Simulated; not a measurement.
Start from `C=CCN[SiH3]` and change one atom or group to get `C=CCN`.

PBE0-D4/def2-TZVP geometries, multiplicity 1. Each molecule was computed in one conformer, which needn't be the lowest.

```json
{"property": "LUMO energy (PBE/def2-TZVPP) / eV", "`C=CCN[SiH3]`": "-0.99"}
{"property": "HOMO–LUMO gap (ωB97M-V/def2-TZVPP) / eV", "`C=CCN[SiH3]`": "11.04"}
{"property": "LUMO energy (ωB97M-V/def2-TZVPP) / eV", "`C=CCN[SiH3]`": "1.91"}
{"property": "HOMO energy (PBE/def2-TZVPP) / eV", "`C=CCN[SiH3]`": "-5.53"}
{"property": "size of the dipole moment (ωB97M-V/def2-TZVPP) / D", "`C=CCN[SiH3]`": "1.02"}
{"property": "zero-point energy (PBE0-D4/def2-TZVP) / kJ/mol", "`C=CCN[SiH3]`": "295.9"}
```

(1) What does the change do to each property? (Best estimate.)

Answers

(1) Computed: 
```tsv
property	`C=CCN`	shift
LUMO energy (PBE/def2-TZVPP) / eV	-0.79	0.20
HOMO–LUMO gap (ωB97M-V/def2-TZVPP) / eV	11.46	0.42
LUMO energy (ωB97M-V/def2-TZVPP) / eV	2.19	0.28
HOMO energy (PBE/def2-TZVPP) / eV	-5.38	0.15
size of the dipole moment (ωB97M-V/def2-TZVPP) / D	1.41	0.39
zero-point energy (PBE0-D4/def2-TZVP) / kJ/mol	256.6	-39.3
```

The zero-point energy changes by -39.3 kJ/mol with -9 modes. Dipoles are sizes alone; their direction can turn.

Positive LUMOs are unbound, so they and the gaps depend on the basis.

Wall times of runs on species here (11 to 14 atoms): PBE0-D4/def2-TZVPP single point (2 runs), 1.9 to 4.2 s each; B97M-V/def2-TZVPP single point (2 runs), 6 to 13 s each; wB97M-V/def2-TZVPP single point (2 runs), 7 to 16 s each; PBE0-D4/def2-TZVP relaxation (2 runs), 14 to 67 s each; PBE0-D4/def2-TZVP vibrational analysis (2 runs), 86 s to 4.2 min each. They ran on 2 to 4 threads (processor not recorded). The program was a development build.
